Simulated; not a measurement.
Reaction (ligand exchange at a Ga–O bond): `C[O][Ga]([OH])[O]C` + CH₃OH → `C[O][Ga]([O]C)[O]C` + H₂O

Calculated with an electronic-structure code (gas phase, PBE0-D4/def2-TZVP geometries, no zero-point term in ΔE). CBS: MP2 limit from def2 TZ/QZ plus the TZ coupled-cluster correction, frozen cores. This one scheme is used for every species. Functionals use def2-TZVPP. B3LYP here is the variant with VWN-RPA as its local correlation; programs differ in this. For Ga outer-core shells are correlated without core-valence functions, which leaves a few kJ/mol of doubt a bond. Scalar relativity is left out up to krypton. Each species was taken in one conformer, which may not be the lowest.

| level | ΔE (kJ/mol) |
| --- | --- |
| PBE-D4 | 5.5 |
| r2SCAN-D4 | 5.8 |
| ωB97X-V | 6.2 |
| ωB97M-V | 6.3 |
| PBE0 | 8.8 |
| B3LYP | 9.4 |
| HF/def2-QZVPP | 9.7 |
| HF/CBS(def2) | 9.7 |

Task: What does CCSD(T)/CBS give? (An estimate is asked.)

Result: Computed: +2.7 kJ/mol. The listed levels differ from it by 2.8, 3.1, 3.5, 3.6, 6.1, 6.7, 7.0, 7.0 kJ/mol.

Largest T1 diagnostic among the species: 0.014.

In def2-TZVPP, CCSD(T) changes the Hartree–Fock value by −6.5 kJ/mol (the triples alone add −1.1 kJ/mol) and MP2 changes it by −6.8 kJ/mol. The D4 term adds −5.6 kJ/mol with B3LYP and −3.3 kJ/mol with PBE0; it sums over pairs of atoms, weighted by their polarisabilities, and B3LYP, whose exchange is more repulsive, gets the larger term.

CCSD(T)/CBS has its own doubt, a few kJ/mol and more with outer-core shells, so smaller differences from it don't rank the levels.

Wall times of runs on species here (3 to 16 atoms): PBE0-D4/def2-TZVPP single point (4 runs), 0.2 to 7.5 s each on 2 threads, plus one NVIDIA H100 GPU for 2 of the runs; CCSD(T)/def2-QZVPP single point (2 runs), 1.4 to 87 s each on 2 threads. The processor was AMD EPYC 7R13 (where recorded). Some hosts and some GPUs were shared, and the program was a development build.
